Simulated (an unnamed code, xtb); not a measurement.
**C3H3FN2Se: which of two isomers lies lower**

We compare a, `Nc1c[se]nc1F`, a singlet, with b, `Cc1n[se]nc1F`, a singlet. Both are isolated molecules in the gas phase, relaxed with B3LYP/def2-SVP; the shapes shown needn't be the lowest conformers.

a (Å):

```xyz
10

C    -0.2545   -1.3431   -0.4461
C     0.6630   -2.3614   -0.4470
C     0.1974   -0.2578   -1.2975
F    -0.6030    0.8098   -1.4213
N    -1.4329   -1.2301    0.2744
N     1.3127   -0.3068   -1.9347
Se    2.1167   -1.8990   -1.5483
H    -2.1020   -0.5708   -0.1093
H    -1.8593   -2.0980    0.5772
H     0.6060   -3.3022    0.0995
```

b (Å):

```xyz
10

C    -1.3218   -1.2149   -1.4479
C    -0.3081   -1.2856   -0.3455
C     1.1307   -1.2314   -0.5916
F     1.5746   -1.1144   -1.8400
N    -0.6360   -1.4005    0.9112
N     1.9460   -1.2975    0.4016
Se    0.9101   -1.4485    1.8890
H    -2.3351   -1.2706   -1.0304
H    -1.1794   -2.0426   -2.1618
H    -1.2158   -0.2758   -2.0152
```

Energies in hartree; the thermal terms are from GFN2-xTB frequencies at re-optimised GFN2-xTB minima (ideal gas, soft modes damped towards free rotors, one conformer each, 298.15 K, 1 atm) and include the zero-point energy:

```
                               a            b
E, CCSD(T)/def2-SVP  −2724.130657  −2724.135006
    E, MP2/def2-SVP  −2724.069118  −2724.072097
  E, MP2/def2-TZVPP  −2725.017787  −2725.019564
  zero-point energy      0.060073      0.060124
       H(298 K) − E      0.067661      0.067867
       G(298 K) − E      0.028688      0.027951
```

Problem. Correct the CCSD(T) difference for the basis set by the MP2 change, then work out ΔE, ΔE₀, ΔH and ΔG for a → b in kcal/mol (1 Eh = 627.51 kcal/mol) and the equilibrium ratio [b]/[a].

Solution. 1. Differences b − a: CCSD(T) −0.004349, MP2 in the small set −0.002979, MP2 in the large set −0.001777 Eh.
2. ΔE = −0.004349 + (−0.001777 − (−0.002979)) = −0.003147 Eh = −1.97 kcal/mol.
3. ΔE₀ = ΔE + ΔZPE = −0.003147 + (+0.000051) Eh = −1.94 kcal/mol.
4. ΔH = ΔE + (+0.000206) Eh = −1.85 kcal/mol.
5. ΔG = ΔE + (−0.000737) Eh = −2.44 kcal/mol, so ΔS = (ΔH − ΔG)/T = +8.3 J/(mol K).
6. kT = 0.9442 mEh, so K = [b]/[a] = exp(−ΔG/kT) = exp(+4.11) ≈ 61.

Structure b is favoured at this temperature. An error of 1 kcal/mol in ΔG would change K by a factor of 5.4. r2SCAN-D4/def2-SVP, HF/def2-SVP gave ΔE the other sign. Mirror images and further conformers aren't counted.

As drawn, b has 1 C–C, 1 C∷N, 1 N∷Se, 2 C–H in place of 1 C–N, 1 C∷C, 1 C∷Se, 2 N–H (∷ is an aromatic bond).

Other levels gave ΔE = −11.2 (GFN2-xTB); −13.1 (HF/STO-3G, GFN2-xTB geometries); +1.3 (r2SCAN-D4/def2-SVP, GFN2-xTB geometries); −0.7 (B3LYP/def2-SVP); +1.9 (HF/def2-SVP); −1.9 (MP2/def2-SVP); −2.7 (CCSD(T)/def2-SVP) kcal/mol. The correlated steps freeze 15 core orbitals; the filled d shell of Se is correlated, in a basis made for valence electrons. Programs: unnamed code, xtb 6.7.1.

Wall times with 10 atoms in the input: unnamed code (10 runs), 0.3 to 33 s each. They ran on 4 threads of Arm Neoverse V1. The hosts were shared, and the unnamed code was a development build.
